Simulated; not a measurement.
The osmium ion Os2+, configuration [Kr] 4d10 4f14 5s1.5 5p6 5d6 6d0.5 (fractional occupations, a model configuration).

All-electron calculation, Dirac Kohn-Sham, LDA (Slater exchange, Perdew-Wang correlation), spin-unpolarised, spherical densities, point nucleus; open shells fill j = l - 1/2 first. Program: a radial shooting solver on a logarithmic mesh with Libxc functionals.

Energy parts (hartree):
part                       energy
total                 -17269.0636
kinetic                19603.2840
electron-nucleus      -43224.9439
Hartree                 6682.7449
exchange-correlation    -330.1486

Orbitals (lengths in bohr, moments of r in powers of bohr):
orbital  occ.  eigenvalue (hartree)   <1/r>      <r>  small-component weight
1s1/2       2             -2709.623   90.45  0.01774                8.26e-02
2s1/2       2             -472.3012   22.09  0.07429                1.88e-02
2p1/2       2             -452.3202   22.05  0.06132                1.89e-02
2p3/2       4             -396.1011   18.31  0.06951                1.69e-02
3s1/2       2             -110.5273   8.107   0.1935                6.22e-03
3p1/2       2             -101.5800   8.024   0.1836                6.17e-03
3p3/2       4             -89.32311   7.051   0.1987                5.60e-03
3d3/2       4             -74.30122   6.949   0.1735                5.50e-03
3d5/2       6             -71.64439   6.723   0.1781                5.34e-03
4s1/2       2             -23.95966   3.420   0.4319                2.08e-03
4p1/2       2             -20.20765   3.310   0.4358                1.99e-03
4p3/2       4             -17.31952   2.970   0.4696                1.77e-03
4d3/2       4             -11.15525   2.761   0.4826                1.57e-03
4d5/2       6             -10.62020   2.681   0.4939                1.51e-03
4f5/2       6              -2.80659   2.261   0.5511                1.13e-03
4f7/2       8              -2.70307   2.229   0.5591                1.10e-03
5s1/2     1.5              -4.17550   1.358    1.002                4.95e-04
5p1/2       2              -3.00730   1.232    1.091                4.17e-04
5p3/2       4              -2.54483   1.110    1.189                3.56e-04
5d3/2       4              -1.00749  0.8066    1.614                1.93e-04
5d5/2       2              -0.96176  0.7797    1.665                1.82e-04
6s1/2       0              -0.85649  0.5020    2.547                8.34e-05
6p1/2       0              -0.61571  0.4197    3.025                5.95e-05
6p3/2       0              -0.56205  0.3860    3.272                5.19e-05
6d3/2     0.5              -0.30411  0.2553    4.961                2.56e-05
6d5/2       0              -0.29920  0.2514    5.045                2.52e-05

The highest occupied level is 6d3/2 at -8.275 eV. The configuration is held as typed, so some empty levels lie below it. The density falls to 0.001 e/bohr^3 at r = 3.91 bohr.

Run time: the calculation behind this took 0.29 s of wall time on one thread (processor not recorded).
